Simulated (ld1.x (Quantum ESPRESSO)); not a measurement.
## O (Z = 8) PAW: all-electron and pseudo phase curves

- Element: oxygen
- Generator: ld1.x (Quantum ESPRESSO) 7.5
- Type: PAW
- Functional: PBE
- Relativity: scalar-relativistic
- Frozen core: [He]
- Valence charge: 6
- Reference configuration: 2s2 2p2 (charge +2)
- Partial waves: 2s (bound): rcut 0.50, rcutus 0.65 bohr; 2s channel at -3.75 Ry: rcut 0.50, rcutus 0.65 bohr; 2p (bound): rcut 1.70, rcutus 2.25 bohr; 2p channel at -2 Ry: rcut 1.70, rcutus 2.25 bohr; 3d channel at 0.45 Ry: rcut 1.60, rcutus 1.85 bohr; 3d channel at 1.5 Ry: rcut 1.60, rcutus 1.85 bohr
- Local potential: all-electron potential smoothed inside 0.65 bohr (lloc = -1)
- Core correction: a·sin(br)/r model core, default radius (ld1.x builds one for every PAW set, though the input has nlcc=.false.)
- Augmentation charge: BESSEL, radius 0.45 bohr

The phase is arctan(r·u′/u) with u = r·R(r), unwrapped; energies in Ry, scanned from -6 to 5 Ry. A pole is an energy at which the radial function vanishes at the test radius. The pseudo phase is shifted by a multiple of π to meet the all-electron one at the reference energy, and phase errors are pseudo minus all-electron; the curves can meet again beyond the range given. Levels narrower than the energy grid can be missing from the lists of poles.

Problem. For each channel, where are the poles, and over which energies does the pseudopotential scatter like the atom?

Solution.

```tsv
channel	radius (bohr)	reference energy (Ry)	poles, all-electron	poles, pseudo	unbroken range about the reference energy with phases within 0.05 rad	phase error 1 Ry above the reference energy (rad)
s	2.46	-4.29	-4.21, 2.19	-4.21, 2.21	the whole range	+0.000
p	2.46	-3.18	-3.08, 2.34	-3.03, -2.12	-3.2 to -3.1	-1.624
d	2.46	0.45	1.48	1.48, 3.77	below 3.3	+0.000
```

The ghost test of this file was not conclusive. Its overlap operator is not positive definite in a basis up to 400 Ry (lowest eigenvalue p -9.49), so the file is unfit for use: the generalised eigenproblem breaks down once the basis is large enough, and its test numbers describe a broken file.

Phases in the d channel:

```tsv
E (Ry)	all-electron	pseudo
-6.00	1.392	1.391
-5.48	1.382	1.382
-4.96	1.370	1.370
-4.44	1.356	1.356
-3.92	1.339	1.339
-3.40	1.317	1.316
-2.88	1.287	1.286
-2.36	1.244	1.244
-1.84	1.177	1.177
-1.32	1.053	1.053
-0.80	0.755	0.754
-0.28	-0.174	-0.175
0.24	-1.097	-1.097
0.76	-1.399	-1.399
1.28	-1.534	-1.534
1.80	-1.621	-1.621
2.32	-1.697	-1.697
2.84	-1.785	-1.789
3.36	-1.923	-1.979
3.88	-2.242	-4.949
4.40	-3.260	-5.594
4.92	-4.149	-6.839
```

Time and hardware: the calculation behind this took 1.4 s on one thread (processor not recorded).
